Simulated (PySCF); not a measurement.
# Spinor energies of Pu⁸¹⁺ (plutonium, charge +81)

Start: [Ne] 3s2 3p1; 3p3/2 filled at m_j = +3/2. Calculated with PySCF 2.14 in an even-tempered Gaussian basis (17 s from 34 bohr⁻², ratio 2.4; 15 p from 44 bohr⁻², ratio 2.4; 4 d from 140 bohr⁻², ratio 2.6; 4 f from 210 bohr⁻², ratio 2.6): generalised Hartree-Fock with the X2C-1e Hamiltonian and a Gaussian nucleus; one run each with spin-orbit coupling (SO) screened by Boettger's factors, then bare. This is a chosen level, not necessarily the ground level.

```tsv
spinor shell	electrons	ε, screened SO (eV)	ε, bare SO (eV)	weight of nominal j (bare SO)	rms radius, bare SO (bohr)
1s1/2	2	-130601.4	-130598.1	1.000	0.0148
2s1/2	2	-30941.1	-30940.3	1.000	0.0591
2p1/2	2	-30189.6	-30285.3	1.000	0.0492
2p3/2	4	-25828.0	-25805.8	1.000	0.0587
3s1/2	2	-12513.3	-12513.2	1.000	0.143
3p3/2	1	-11090.1	-11083.9	1.000	0.149
```

| quantity | screened SO | bare SO |
| --- | --- | --- |
| E (hartree) | -20442.26597 | -20445.90624 |
| M_J | 3/2 | 3/2 |
| ⟨J²⟩ | 3.750 | 3.750 |
| ⟨L²⟩ | 2.098 | 2.103 |
| ⟨S²⟩ | 0.848 | 0.853 |

Each row is a mean over spinors that exchange with the open shell spreads.

Breit and QED terms are absent; they matter most for the inner s and p1/2 levels.

Densities and radii are taken from the X2C orbitals without a picture-change correction, which distorts them close to the nucleus.
